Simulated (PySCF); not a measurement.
Isomers of C3H9BO, mass 72.075 u with the commonest isotopes. Computed with PBE0-D3(BJ)/def2-SVP geometry optimisation, gas phase in PySCF. One conformer each, none proved a minimum here; rigid rotors.

Task: Order these by rotational constant B, largest first.
A. `[CH3:1][CH2:2][B:3]([CH3:4])[OH:5]` with C1–C2–B3–C4 -70°, C2–B3–O5–H -179°
B. `[BH2:1][CH2:2][CH2:3][O:4][CH3:5]` with H–B1–C2–C3 0° and 180°, B1–C2–C3–O4 179°, C2–C3–O4–C5 180°
C. B(OCMe2)H3, `[H]B([H])([H])<-O=C(C)C`

Result: C (3853 MHz), A (3432 MHz), B (2192 MHz).

Task: Order these by rotational constant A, largest first.
A. `[BH2:1][CH2:2][CH2:3][O:4][CH3:5]` with H–B1–C2–C3 0° and 180°, B1–C2–C3–O4 179°, C2–C3–O4–C5 180°
B. `[CH3:1][CH2:2][B:3]([CH3:4])[OH:5]` with C1–C2–B3–C4 -70°, C2–B3–O5–H -179°
C. `[CH3:1][B:2]([CH3:3])[CH2:4][OH:5]` with C1–B2–C4–O5 179°, B2–C4–O5–H -178°
D. B(OCMe2)H3 (`[H]B([H])([H])<-O=C(C)C`)

Result: A (22085 MHz), D (8336 MHz), C (7216 MHz), B (6726 MHz).

Task: Order these by rotational constant C, largest first.
A. `[CH3:1][CH2:2][B:3]([CH3:4])[OH:5]` with C1–C2–B3–C4 -70°, C2–B3–O5–H -179°
B. `[BH2:1][CH2:2][CH2:3][O:4][CH3:5]` with H–B1–C2–C3 0° and 180°, B1–C2–C3–O4 179°, C2–C3–O4–C5 180°
C. B(OCMe2)H3, `[H]B([H])([H])<-O=C(C)C`
D. `[CH3:1][B:2]([CH3:3])[CH2:4][OH:5]` with C1–B2–C4–O5 179°, B2–C4–O5–H -178°

Result: C (2785 MHz), A (2613 MHz), D (2403 MHz), B (2071 MHz).

```json
{"SMILES": "CCB(C)O", "point group": "C1", "Ia (u·Å²)": "75.14", "Ib (u·Å²)": "147.25", "Ic (u·Å²)": "193.44", "κ": "-0.60", "μa (D)": "1.14", "μb (D)": "0.91", "μc (D)": "0.28"}
{"SMILES": "CB(C)CO", "point group": "–", "Ia (u·Å²)": "70.03", "Ib (u·Å²)": "149.58", "Ic (u·Å²)": "210.34", "κ": "-0.59", "μa (D)": "0.20", "μb (D)": "1.39", "μc (D)": "0.05"}
{"SMILES": "[H]B([H])([H])<-O=C(C)C", "point group": "Cs", "Ia (u·Å²)": "60.63", "Ib (u·Å²)": "131.18", "Ic (u·Å²)": "181.44", "κ": "-0.62", "μa (D)": "6.26", "μb (D)": "1.40", "μc (D)": "0.00"}
{"SMILES": "BCCOC", "point group": "Cs", "Ia (u·Å²)": "22.88", "Ib (u·Å²)": "230.58", "Ic (u·Å²)": "244.03", "κ": "-0.99", "μa (D)": "0.61", "μb (D)": "0.67", "μc (D)": "0.00"}
```

Run times: 4 timed runs behind this (PBE0-D3(BJ)/def2-SVP geometry optimisation; inputs of 14 atoms) needed 21 to 86 s of wall time each, on one thread of various AMD EPYC and Arm Neoverse processors. The hosts were shared with other jobs.
